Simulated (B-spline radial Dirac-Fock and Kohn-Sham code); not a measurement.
# Subshell cross sections of Pa, photon energy He I (21.22 eV)

System: the Pa atom, configuration [Rn] 5f2 6d1 7s2.

The run's input, task.json:

```json
{"items": [{
  "Z": 91,
  "q": 0,
  "cfg": [[1, 0, 2], [2, 0, 2], [2, 1, 6], [3, 0, 2], [3, 1, 6], [3, 2, 10], [4, 0, 2], [4, 1, 6], [4, 2, 10], [4, 3, 14], [5, 0, 2], [5, 1, 6], [5, 2, 10], [5, 3, 2], [6, 0, 2], [6, 1, 6], [6, 2, 1], [7, 0, 2]],
  "A": 231,
  "rrms": 5.6995,
  "do": ["binding", "quiet", "photo", "scan"],
  "hv": [21.22, 40.81, 60, 80, 100, 150, 200, 300, 400, 600, 800, 1000, 1253.6, 1486.9, 2000, 2984.4, 4000, 5414.7, 6000, 8047.8, 9251.7, 12000, 15000, 17479.3, 22162.9, 30000, 40000, 59318.2, 80000, 100000, 150000, 200000]
}]}
```

Run with: `python xray_run.py task.json out`

Calculated with a radial B-spline solver, using a relativistic central-field model (Hartree-Slater potential of the initial state, Latter tail, multipole expansion of the photon field, Dirac-Fock thresholds). The asymmetry parameter β is from the dipole term alone. Kinetic energies are from the vacuum level. Open shells are spread statistically over j, without multiplet splitting.

```
subshell  electrons  binding (eV)  kinetic (eV)  σ (kb)      β
   5f5/2       0.86          5.17         16.05    1290   0.84
   5f7/2       1.14          4.57         16.65    2010   0.78
   6d3/2        0.4          4.64         16.58    1470   0.59
   6d5/2        0.6          4.39         16.83    2050   0.72
      7s          2          5.15         16.07     181  -0.23
```

Branching ratios of the spin-orbit partners (statistical value in brackets): 5f 1.56 (1.33), 6d 1.40 (1.50).

At such low photon energies correlation between channels can change these cross sections by tens of per cent.
